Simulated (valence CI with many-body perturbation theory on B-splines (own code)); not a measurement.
# Forbidden lines of Ds97+

Computed by configuration interaction combined with many-body perturbation theory (CI+MBPT): three valence electrons over a frozen Dirac-Fock core [Ne], radial functions for each j: 11 s, 11 p, 10 d, 8 f, 5 g, 2 h, with the one-electron correlation potential Σ1 (screened to all orders), the two-electron term Σ2, the three-electron term Σ3, Breit, model QED; selected single and double excitations, second order for the rest, scaled by the run's own slope (own B-spline code, finite nucleus).

The last digits are not significant, and no measured levels were compared; by estimate large intervals hold to a few tenths of a per cent, small ones and those within an open d or f shell to about a per cent.

Lines 1 to 41 of 41 in falling wavelength, among levels below 87790 × 10³ cm⁻¹, chosen from the decays that carry over 1 % of a level's rate. Wavelengths and rates use the calculated energies. Electric multipoles are in the length gauge, E1 and E2 with the static RPA response of the core. S is in atomic units (e²a₀⁴ for E2 and M2, e²a₀⁶ for E3), for M1 in squared Bohr magnetons. Weak lines are less certain than strong ones. Lines between different terms over intervals too small for the method are left out, as are lines whose strength nearly cancels. The highest levels of a list are the least certain.

Levels are named by their leading jj configuration (3d3/2^4 stands for four electrons in 3d with j = 3/2), which in mixed levels can hold well under half, so a name can repeat and another be missing. Letters in brackets count levels of one name in rising energy.

```csv
λ vac (nm),Upper,Lower,Type,A (s⁻¹),S (a.u.)
0.4641,(3s 3p3/2 3d5/2) J=9/2,(3s 3p1/2 3d5/2) J=7/2,M1,7.98e+10,2.96e+00
0.4641,(3s 3p3/2 3d5/2) J=9/2,(3s 3p1/2 3d5/2) J=7/2,E2,5.43e+09,1.04e-04
0.4636,(3s 3p1/2 3p3/2) J=3/2 [a],(3s 3p1/2^2) J=1/2,M1,8.29e+10,1.23e+00
0.4595,(3s 3p3/2 3d5/2) J=9/2,(3s 3p1/2 3d5/2) J=5/2 [a],E2,1.04e+10,1.90e-04
0.4582,(3s 3p1/2 3p3/2) J=5/2,(3s 3p1/2^2) J=1/2,E2,1.39e+10,1.50e-04
0.4539,(3s^2 3p3/2) J=3/2,(3s^2 3p1/2) J=1/2,M1,7.98e+10,1.11e+00
0.4539,(3s^2 3p3/2) J=3/2,(3s^2 3p1/2) J=1/2,E2,1.70e+10,1.17e-04
0.4518,(3s 3p3/2 3d5/2) J=1/2,(3s 3p1/2 3d5/2) J=3/2,M1,8.10e+10,5.54e-01
0.4094,(3s 3p1/2 3p3/2) J=5/2,(3s^2 3p1/2) J=1/2,M2,6.32e+08,3.89e-06
0.3710,(3s 3p1/2 3d3/2) J=3/2 [a],(3s^2 3p1/2) J=1/2,E2,7.72e+09,1.94e-05
0.3672,(3s 3p1/2 3d3/2) J=5/2,(3s^2 3p1/2) J=1/2,E2,3.19e+10,1.14e-04
0.3639,(3p1/2^2 3d3/2) J=3/2,(3s 3p1/2^2) J=1/2,E2,4.85e+10,1.10e-04
0.3621,(3p1/2 3d3/2 3d5/2) J=1/2,(3s 3p1/2 3d5/2) J=5/2 [a],E2,3.61e+10,4.02e-05
0.3184,(3p1/2 3d5/2^2) J=7/2,(3s 3p1/2 3d5/2) J=3/2,E2,5.86e+10,1.37e-04
0.3181,(3s 3p3/2 3d5/2) J=7/2 [a],(3s^2 3p3/2) J=3/2,E2,6.25e+10,1.45e-04
0.3173,(3p1/2 3d3/2 3d5/2) J=7/2 [a],(3s 3p1/2 3d3/2) J=5/2,E2,6.39e+10,1.47e-04
0.3173,(3p1/2 3d5/2^2) J=9/2,(3s 3p1/2 3d5/2) J=5/2 [b],E2,7.44e+10,2.14e-04
0.3167,(3p1/2 3d5/2^2) J=3/2,(3s 3p1/2 3d5/2) J=3/2,E2,1.09e+11,1.24e-04
0.3163,(3s 3d5/2^2) J=7/2,(3s^2 3d5/2) J=5/2,E2,2.03e+11,4.58e-04
0.3159,(3p1/2 3d5/2^2) J=5/2,(3s 3p1/2 3d5/2) J=5/2 [b],E2,1.31e+11,2.21e-04
0.3158,(3p1/2 3d5/2^2) J=9/2,(3s 3p1/2 3d5/2) J=7/2,E2,1.21e+11,3.40e-04
0.3157,(3s 3p1/2 3d5/2) J=5/2 [b],(3s^2 3p1/2) J=1/2,E2,1.13e+11,1.90e-04
0.3155,(3s 3d5/2^2) J=3/2,(3s^2 3d5/2) J=5/2,E2,1.69e+11,1.88e-04
0.3155,(3p1/2 3d3/2 3d5/2) J=9/2,(3s 3p1/2 3d3/2) J=5/2,E2,9.31e+10,2.60e-04
0.3153,(3s 3p1/2 3d5/2) J=3/2,(3s^2 3p1/2) J=1/2,E2,1.23e+11,1.38e-04
0.3145,(3p1/2^2 3d5/2) J=5/2,(3s 3p1/2^2) J=1/2,E2,9.80e+10,1.61e-04
0.3144,(3p1/2 3d5/2^2) J=7/2,(3s 3p1/2 3d5/2) J=5/2 [a],E2,1.22e+11,2.68e-04
0.3143,(3s 3p3/2 3d5/2) J=1/2,(3s^2 3p3/2) J=3/2,E2,1.23e+11,6.73e-05
0.3132,(3p1/2 3d3/2 3d5/2) J=3/2 [a],(3s 3p1/2 3d3/2) J=3/2 [a],E2,7.69e+10,8.29e-05
0.3131,(3s 3d5/2^2) J=1/2,(3s^2 3d5/2) J=5/2,E2,1.09e+11,5.86e-05
0.3129,(3p1/2 3d5/2^2) J=1/2,(3s 3p1/2 3d5/2) J=3/2,E2,8.39e+10,4.50e-05
0.3128,(3p1/2 3d5/2^2) J=3/2,(3s 3p1/2 3d5/2) J=5/2 [a],E2,6.11e+10,6.53e-05
0.3127,(3p1/2 3d3/2 3d5/2) J=1/2,(3s 3p1/2 3d3/2) J=3/2 [a],E2,8.68e+10,4.64e-05
0.3126,(3p1/2 3d5/2^2) J=1/2,(3s 3p1/2 3d5/2) J=5/2 [b],E2,1.13e+11,6.03e-05
0.2063,(3s^2 4p1/2) J=1/2,(3s^2 3p3/2) J=3/2,E2,2.35e+12,1.57e-04
0.1744,(3s^2 4p3/2) J=3/2,(3s^2 3p3/2) J=3/2,E2,1.42e+12,8.21e-05
0.1260,(3s^2 4p3/2) J=3/2,(3s^2 3p1/2) J=1/2,E2,1.40e+12,1.58e-05
0.1210,(3s 3p1/2 4d3/2) J=3/2 [a],(3s^2 3p1/2) J=1/2,E2,3.06e+12,2.83e-05
0.1209,(3s 3p1/2 4f5/2) J=3/2,(3s 3p1/2^2) J=1/2,E2,2.34e+13,2.16e-04
0.1208,(3s 3p1/2 4d3/2) J=5/2,(3s^2 3p1/2) J=1/2,E2,1.84e+13,2.53e-04
0.1180,(3s 3p1/2 4d5/2) J=3/2,(3s^2 3p1/2) J=1/2,E2,5.13e+12,4.19e-05
```

Time and hardware: a run of the calculation behind this took 82 s (wall time) on one thread of Arm Neoverse V1. The host was shared with other jobs, which can slow a run.
